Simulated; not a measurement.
Tuning the range parameter of LC-ωPBE so that −HOMO meets the ionisation energy; basis def2-SVP. System: trans-PdMe2(CNMe)2 (C₆H₁₂N₂Pd). The state is a singlet with charge 0. Geometry: PBE-D4/def2-SVP. The ionised state is a doublet.

Geometry of the singlet:

```xyz
21

Pd    0.0164   -0.0040   -0.0013
C    -0.2521   -1.6892    1.3001
H    -1.3039   -1.6880    1.6586
H     0.4179   -1.6432    2.1818
H    -0.0636   -2.6458    0.7721
C     0.6528    1.0470    1.4825
N     1.0400    1.6954    2.3942
C     1.4971    2.4669    3.4790
H     0.9651    2.1832    4.4108
H     1.3277    3.5472    3.2898
H     2.5837    2.3051    3.6346
C     0.2534    1.6871   -1.3011
H    -0.7090    2.2419   -1.3289
H     0.5079    1.3762   -2.3343
H     1.0442    2.3765   -0.9430
C    -0.6217   -1.0549   -1.4859
N    -1.0170   -1.7001   -2.3964
C    -1.4888   -2.4663   -3.4786
H    -2.0230   -1.8234   -4.2087
H    -2.1855   -3.2545   -3.1252
H    -0.6413   -2.9571   -4.0001
```

In the def2 sets Pd takes a core potential; there is no spin–orbit coupling.

| ω (1/bohr) | HOMO (eV) | LUMO (eV) | vertical IE (eV) | HOMO + IE (eV) |
| --- | --- | --- | --- | --- |
| 0.1 | -5.62 | -0.13 | 6.76 | 1.14 |
| 0.15 | -6.13 | 0.35 | 6.80 | 0.66 |
| 0.2 | -6.54 | 0.71 | 6.84 | 0.30 |
| 0.3 | -7.14 | 1.17 | 6.90 | -0.24 |

Question: Where does the tuning condition hold?

Answer: Near ω = 0.25 bohr⁻¹, by linear interpolation.

Timing: 8 timed runs behind this (inputs of 21 atoms) took 1.8 to 8 s of wall time each (median 3.3 s), on 4 threads of Intel Xeon 6975P-C. Launch command: `dft run in.yaml --threads 4 --pin off --events-out ev --progress --plain --max-ram 8704MiB`. The hosts were shared with other jobs. The program was a development build.
